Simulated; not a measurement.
All-electron atom: Co3+ in [Ne] 3s2 3p5 3d6 4s1 (not the ground configuration).

Method: non-relativistic Kohn-Sham, PBEsol, spin-polarised, spherical densities, point nucleus; open shells are filled with parallel spins first; computed with a radial shooting solver on a logarithmic mesh with Libxc functionals.

Energy parts (eV):
| part | energy |
|---|---|
| total | -37457.013 |
| kinetic | 37428.122 |
| electron-nucleus | -88175.683 |
| Hartree | 14822.906 |
| exchange-correlation | -1532.357 |

Orbitals (lengths in bohr, moments of r in powers of bohr; r(90%) holds 90 % of the orbital's charge):
| orbital | occ. | eigenvalue (eV) | r(90%) | <r> | <r^4> |
|---|---|---|---|---|---|
| 1s up | 1 | -7561.589 | 0.101 | 0.05694 | 0.00004817 |
| 1s down | 1 | -7560.960 | 0.101 | 0.05694 | 0.00004816 |
| 2s up | 1 | -934.0736 | 0.401 | 0.2591 | 0.01089 |
| 2s down | 1 | -930.9376 | 0.400 | 0.2585 | 0.01078 |
| 2p up | 3 | -818.1464 | 0.370 | 0.2264 | 0.008013 |
| 2p down | 3 | -815.4933 | 0.369 | 0.2259 | 0.007917 |
| 3s up | 1 | -149.8888 | 1.14 | 0.7680 | 0.7330 |
| 3s down | 1 | -142.8809 | 1.15 | 0.7727 | 0.7552 |
| 3p up | 3 | -114.7955 | 1.21 | 0.7936 | 0.9244 |
| 3p down | 2 | -107.8855 | 1.23 | 0.8008 | 0.9676 |
| 3d up | 5 | -56.3990 | 1.45 | 0.8763 | 1.960 |
| 3d down | 1 | -49.7816 | 1.50 | 0.9015 | 2.289 |
| 4s up | 1 | -36.0105 | 3.04 | 2.098 | 36.48 |
| 4s down | 0 | -32.7334 | 3.12 | 2.152 | 40.61 |
| 4p up | 0 | -28.0387 | 3.46 | 2.366 | 60.58 |
| 4p down | 0 | -25.0897 | 3.58 | 2.444 | 69.65 |

The highest occupied level is 4s up at -36.010 eV. The electron density at the nucleus is 1.337e+04 e/bohr^3.

Timing: the run behind this took 0.2 s of wall time on one thread (processor not recorded).
